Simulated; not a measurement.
Species: At46+. Configuration: [Kr] 4d3. All-electron calculation, Dirac Kohn-Sham, PBE, spin-unpolarised, spherical densities, finite nucleus; open shells fill j = l - 1/2 first; Fermi nuclear charge, rms radius 5.5391 fm. Program: a radial shooting solver on a logarithmic mesh with Libxc functionals.

Spin-orbit splittings of the eigenvalues, e(l+1/2) - e(l-1/2), with zeta = 2 splitting/(2l+1) and mean radii in bohr:

| shell | occ. | splitting (eV) | zeta (eV) | <r> j=l-1/2 | <r> j=l+1/2 |
|---|---|---|---|---|---|
| 2p | 6 | 2601 | 1734 | 0.05194 | 0.06121 |
| 3p | 6 | 602.2 | 401.4 | 0.1541 | 0.1702 |
| 3d | 10 | 127.6 | 51.03 | 0.1472 | 0.1521 |
| 4p | 6 | 192.6 | 128.4 | 0.3277 | 0.3517 |
| 4d | 3 | 40.46 | 16.19 | 0.3392 | 0.3458 |

The run behind this took 3.4 s of wall time on one thread (processor not recorded).
